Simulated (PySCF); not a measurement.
# How methods differ on the ionisation energy of Po⁺

Po⁺ [Xe] 4f14 5d10 6s2 6p3 (4S) → Po²⁺ [Xe] 4f14 5d10 6s2 6p2 (3P), as a difference of total energies. Calculation: PySCF 2.14, in ANO-RCC-VTZP; the spin-free X2C one-electron Hamiltonian (Gaussian nucleus). Correlated levels: valence: [Xe] 4f14 5d10 frozen. The calculations carry no spin-orbit coupling.

```tsv
method	ionisation energy (eV)
UHF	17.506
MP2 (valence)	17.879
SCS-MP2 (valence)	17.771
CCSD (valence)	17.888
CCSD(T) (valence)	17.909
```

Problem. How much does correlation contribute at CCSD(T) (valence)?

Solution. 17.909 − (17.506) = 0.403 eV, measured against UHF.

Spin-orbit coupling is strong in these open shells (close to jj coupling). The scalar numbers leave it out and a first-order estimate fails, so it can dominate the gap to the real levels.

Errors of the correlated levels include the incompleteness of this basis and the frozen core.

For comparison: 19.3 ± 1.7 eV (semi-empirical (NIST evaluation); NIST Atomic Spectra Database, ionization energies).
